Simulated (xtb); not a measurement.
xtb input (GFN2-xTB):

```bash
xtb mol.xyz --gfn 2 --sp --chrg -1 --uhf 1
```
mol.xyz:
```
2

Cu    -0.00000000    -0.00000000    -0.05332008
H      0.00000000     0.00000000     1.54628228
```

End of the output:

```
         :::::::::::::::::::::::::::::::::::::::::::::::::::::
         ::                     SUMMARY                     ::
         :::::::::::::::::::::::::::::::::::::::::::::::::::::
         :: total energy              -4.511787669531 Eh    ::
         :: gradient norm              0.005992570667 Eh/a0 ::
         :: HOMO-LUMO gap              3.624096931555 eV    ::
         ::.................................................::
         :: SCC energy                -4.513251481212 Eh    ::
         :: -> isotropic ES           -0.047178003485 Eh    ::
         :: -> anisotropic ES         -0.000665993136 Eh    ::
         :: -> anisotropic XC         -0.162271387632 Eh    ::
         :: -> dispersion             -0.000257769646 Eh    ::
         :: repulsion energy           0.001463811681 Eh    ::
         :: add. restraining           0.000000000000 Eh    ::
         :: total charge              -0.999999999698 e     ::
         :::::::::::::::::::::::::::::::::::::::::::::::::::::

           -------------------------------------------------
          |                Property Printout                |
           -------------------------------------------------

    * Orbital Energies and Occupations

         #    Occupation            Energy/Eh            Energy/eV
      -------------------------------------------------------------
         1        2.0000           -0.3563526              -9.6968
         2        2.0000           -0.2543899              -6.9223
         3        2.0000           -0.1788115              -4.8657
         4        2.0000           -0.1788115              -4.8657
         5        2.0000           -0.1403374              -3.8188
         6        1.5000           -0.1195134              -3.2521
         7        1.5000           -0.1195134              -3.2521 (HOMO)
         8                          0.0136697               0.3720 (LUMO)
         9                          0.0136697               0.3720
        10                          0.5521545              15.0249
      -------------------------------------------------------------
                  HL-Gap            0.1331831 Eh            3.6241 eV
             Fermi-level           -0.0862176 Eh           -2.3461 eV

     #   Z          covCN         q      C6AA      α(0)
Note: The following floating-point exceptions are signalling: IEEE_DENORMAL
normal termination of xtb
     1  29 Cu       0.797    -0.930   170.075    29.941
     2   1 H        0.797    -0.070     4.711     3.411

 Mol. C6AA /au·bohr⁶  :        228.767840
 Mol. C8AA /au·bohr⁸  :      15690.216321
 Mol. α(0) /au        :         33.352548

Wiberg/Mayer (AO) data.
largest (>0.10) Wiberg bond orders for each atom

 ---------------------------------------------------------------------------
     #   Z sym  total        # sym  WBO       # sym  WBO       # sym  WBO
 ---------------------------------------------------------------------------
     1  29 Cu   0.995 --     2 H    0.995
     2   1 H    0.995 --     1 Cu   0.995
 ---------------------------------------------------------------------------

Topologies differ in total number of bonds
Writing topology from bond orders to xtbtopo.mol

molecular dipole:
                 x           y           z       tot (Debye)
 q only:        0.000       0.000      -0.111
   full:        0.000       0.000       1.962       4.988
molecular quadrupole (traceless):
                xx          xy          yy          xz          yz          zz
 q only:        0.304       0.000       0.304       0.000       0.000      -0.608
  q+dip:       -0.203       0.000      -0.203      -0.000      -0.000       0.405
   full:        2.441       0.000       2.441      -0.000      -0.000      -4.882

           -------------------------------------------------
          | TOTAL ENERGY               -4.511787669531 Eh   |
          | GRADIENT NORM               0.005992570667 Eh/α |
          | HOMO-LUMO GAP               3.624096931555 eV   |
           -------------------------------------------------

------------------------------------------------------------------------
------------------------------------------------------------------------
 total:
 SCF:
```
